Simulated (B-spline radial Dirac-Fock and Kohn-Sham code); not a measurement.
## Photoelectron lines of Db⁵⁺ at 1110 eV

System: the Db⁵⁺ ion, configuration [Rn] 5f14 (predicted ground configuration).

Model: a relativistic central-field model (Hartree-Slater potential of the initial state, Latter tail, multipole expansion of the photon field, Dirac-Fock thresholds). Program: an atomic code on a B-spline grid. The asymmetry parameter β is from the dipole term alone. Kinetic energies are from the vacuum level.

The last column is dσ/dΩ = σ/(4π) · [1 + β P₂(cos θ)] at θ = 90° from the polarisation vector of linearly polarised light.

| subshell | electrons | binding (eV) | kinetic (eV) | σ (kb) | β | dσ/dΩ (kb/sr) |
| --- | --- | --- | --- | --- | --- | --- |
| N6 (4f5/2) | 6 | 813.2 | 296.8 | 1100 | 0.38 | 70.8 |
| N7 (4f7/2) | 8 | 789.2 | 320.8 | ? | ? | ? |
| O1 (5s) | 2 | 635.6 | 474.4 | 17.1 | 0.59 | 0.958 |
| O2 (5p1/2) | 2 | 540.2 | 569.8 | 11.0 | 0.09 | 0.831 |
| O3 (5p3/2) | 4 | 407.2 | 702.8 | 68.8 | 0.60 | 3.84 |
| O4 (5d3/2) | 4 | 266.8 | 843.2 | 69.2 | 0.37 | 4.49 |
| O5 (5d5/2) | 6 | 247.1 | 862.9 | 111 | 0.91 | 4.78 |
| O6 (5f5/2) | 6 | 85.75 | 1024.3 | 116 | 0.86 | 5.25 |
| O7 (5f7/2) | 8 | 82.49 | 1027.5 | 148 | 0.91 | 6.42 |
| P1 (6s) | 2 | 148.7 | 961.3 | 4.52 | 0.90 | 0.198 |
| P2 (6p1/2) | 2 | 115.3 | 994.7 | 2.67 | 0.48 | 0.161 |
| P3 (6p3/2) | 4 | 89.94 | 1020.1 | 12.8 | 0.82 | 0.600 |

Question: What are σ and β for N7 (4f7/2)?

Answer: σ = 1430 kb, the largest of all subshells and 46 % of the total, and β = 0.42, which gives dσ/dΩ = 90.4 kb/sr.

Run: 5.8 s of CPU time on 1 thread of Neoverse-V1 (shared host), peak memory 0.47 GiB.

Values without a named source are computed, but for edge energies of neutral atoms, which are taken from tables.
